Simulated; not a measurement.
Reactions of CH5NSSi, SMILES `[SiH3]NC=S`.

Program: an electronic-structure code. Geometries: PBE0-D4/def2-TZVP. ΔE: electronic, gas phase. CCSD(T)/CBS is the MP2 limit (def2-TZVPP, def2-QZVPP) plus CCSD(T) − MP2 in def2-TZVPP, frozen cores. This one scheme is used for every species. Functionals use def2-TZVPP. Scalar relativity is left out up to krypton. One conformer a species, not always the lowest.

```csv
reaction,CCSD/CBS(def2) (kJ/mol),B2PLYP (kJ/mol),CCSD(T)/CBS(def2) (kJ/mol)
`[SiH3]NC=S` + `CCB(F)F` → `FB(F)[SiH3]` + `CCNC=S`,130,126,127
`[SiH3]NC=S` + `C[CH](C)[Zn][F]` → `C[SiH2]NC=S` + `C[CH2][Zn][F]`,-65,-63,-65
`[SiH3]NC=S` + `C=C(C)CC` → `C=C(C)[SiH3]` + `CCNC=S`,74,70,73
`[SiH3]NC=S` + H₂O → `OC=S` + `N[SiH3]`,50,45,51
`[SiH3]NC=S` + CH₃SH → `CSC=S` + `N[SiH3]`,22,21,18
```

Largest T1 diagnostic: 0.018, for `OC=S`.

Wall times of runs on species here: PBE0-D4/def2-TZVP vibrational analysis (12 runs), 0.8 s to 3.6 min each. They ran on 2 to 8 threads of various Arm Neoverse and Intel Xeon processors (where recorded). Some shared hosts; development build.
